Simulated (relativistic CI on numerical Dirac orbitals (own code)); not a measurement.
## Cn XCIV: q coefficients and field-shift factors

Method of calculation: Dirac-Coulomb-Breit CI, KLI orbitals optimised for each configuration, derivatives by finite differences, unscaled Slater integrals, QED left out (own radial code, finite nucleus).

Configurations in the expansion (outside the closed core [Ne]): 3s2 3p6 3d, 3s2 3p5 3d2, 3s2 3p4 3d3, 3s 3p6 3d2, 3p6 3d3, 3s 3p5 3d3, 3s2 3p6 4s, 3s2 3p6 4p. Levels of other configurations are missing.

With x = (α/α₀)² − 1 an excitation energy changes as ω = ω₀ + qx; K = 2q/ω₀ is the relative enhancement. Terms are leading LS components, so labels can repeat. The field-shift factor is F = δν/δ⟨r²⟩ for the transition from the lowest level.

Lowest level 3s2 3p6 3d 2D_3/2.

```
               Level  ω₀ (cm⁻¹)   q (cm⁻¹)      K  F (GHz/fm²)
 3s2 3p5 3d2 4D°_3/2    3665198     471300  0.257          836
 3s2 3p5 3d2 4D°_1/2    3742689     495200  0.265          848
 3s2 3p5 3d2 4F°_5/2    3757859     454400  0.242          850
 3s2 3p5 3d2 2G°_7/2    3761936     426900  0.227          855
 3s2 3p5 3d2 2P°_3/2    4135627     513200  0.248          876
   3s2 3p6 3d 2D_5/2    4220244  4.441e+06    2.1         1160
  3s2 3p4 3d3 2D_3/2    7517077     984700  0.262         1810
  3s2 3p4 3d3 4P_1/2    7597237  1.014e+06  0.267         1810
  3s2 3p4 3d3 2F_7/2    7610619     946900  0.249         1830
  3s2 3p4 3d3 2D_5/2    7615493     968800  0.254         1800
 3s2 3p5 3d2 4D°_5/2    7788651  4.888e+06   1.26         2010
 3s2 3p5 3d2 4G°_9/2    7824345  4.839e+06   1.24         2050
 3s2 3p5 3d2 4F°_7/2    7888348  4.866e+06   1.23         2040
  3s2 3p4 3d3 2D_3/2    7913517  1.015e+06  0.257         1780
 3s2 3p5 3d2 4D°_3/2    7954961  4.896e+06   1.23         2000
3s2 3p5 3d2 2H°_11/2    7957484  4.804e+06   1.21         2060
 3s2 3p5 3d2 4P°_5/2    7969064  4.877e+06   1.22         2020
 3s2 3p5 3d2 2G°_7/2    7991175  4.853e+06   1.21         2020
 3s2 3p5 3d2 2S°_1/2    8103245  4.905e+06   1.21         2000
 3s2 3p5 3d2 2G°_7/2    8153233  4.874e+06    1.2         2020
 3s2 3p5 3d2 4D°_5/2    8184951  4.902e+06    1.2         2030
 3s2 3p5 3d2 2G°_9/2    8207501  4.854e+06   1.18         2030
 3s2 3p5 3d2 4S°_3/2    8246460  4.926e+06   1.19         2020
```

At this charge energies of transitions that change n are usually good to better than 1 %, and those within a shell (Δn = 0) to a few per cent.
